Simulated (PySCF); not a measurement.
Compound: C6H7N.
Cartesian coordinates in Å at the GFN2-xTB level; atoms count from 1:
```
atom  x, y, z in Å
C1    -2.6235    0.6430    0.1789
C2    -1.6835   -0.0749    0.3597
C3    -0.5253   -0.9294    0.5298
C4     0.4831   -0.7301   -0.6076
C5     1.0772    0.6845   -0.5870
C6     1.8757    0.8865    0.5944
N7     2.5085    1.0181    1.5374
H8    -3.4593    1.2616    0.0415
H9    -0.8569   -1.9716    0.5489
H10   -0.0489   -0.7040    1.4890
H11    1.2847   -1.4660   -0.5112
H12   -0.0151   -0.8873   -1.5668
H13    1.7121    0.8451   -1.4629
H14    0.2705    1.4238   -0.5962
```

Computed geometry: GFN2-xTB, gas phase.

Take the most abundant isotopes and a rigid rotor. The values belong to one conformer with, in the numbering `[CH:1]#[C:2][CH2:3][CH2:4][CH2:5][C:6]#[N:7]`, C2–C3–C4–C5 65°, C3–C4–C5–C6 66°.

Task: What are A, B and C (GHz)?

Result: Ia = 99.45, Ib = 332.05, Ic = 354.36 u·Å²; 505379 MHz·u·Å²/I gives 5081, 1522 and 1426 MHz, that is A = 5.0815, B = 1.5220, C = 1.4262 GHz.

Task: What kind of rotor is it?

Result: A near-prolate asymmetric top: κ = (2 × 1522 − 5081 − 1426)/(5081 − 1426) = -0.95.

Task: What does the inertial defect say?

Result: Not planar: Δ = Ic − Ia − Ib = -77.15 u·Å². For a rigid frame Δ = −2 Σ m c², so Σ m c² = 38.57 u·Å² lies off the ab plane: 11.54 from hydrogen and 27.03 from heavier atoms. The atom farthest from that plane is 1.73 Å away.

Task: Where do the levels up to J = 3 lie, in K?

Result: Above 0(0,0), as E/k:
J = 1: 1(0,1) 0.141, 1(1,1) 0.312, 1(1,0) 0.317
J = 2: 2(0,2) 0.424, 2(1,2) 0.591, 2(1,1) 0.604, 2(2,1) 1.117, 2(2,0) 1.117
J = 3: 3(0,3) 0.848, 3(1,3) 1.008, 3(1,2) 1.036, 3(2,2) 1.541, 3(2,1) 1.542, 3(3,1) 2.407, 3(3,0) 2.407
The levels of one J sum to (2J + 1)J(J + 1)(A + B + C)/3.

Task: Estimate the classical rotational partition function at 10 K, 50 K and 298.15 K.

Result: Point group C1, symmetry number σ = 1; q = (√π/σ)·√((kT/h)³/(ABC)), k/h = 20836.6 MHz/K: 1610 at 10 K, 17900 at 50 K, 261000 at 298.15 K.

No GFN2-xTB frequencies stand behind this structure, so it isn't proved a minimum. These are rigid-rotor constants of the computed structure; measured ground-state constants (B0) also hold zero-point vibration.

Run time: the B3LYP/pcJ-1 indirect spin-spin coupling run behind this (14 atoms in its input) took 58 s of wall time on one thread (processor not recorded).
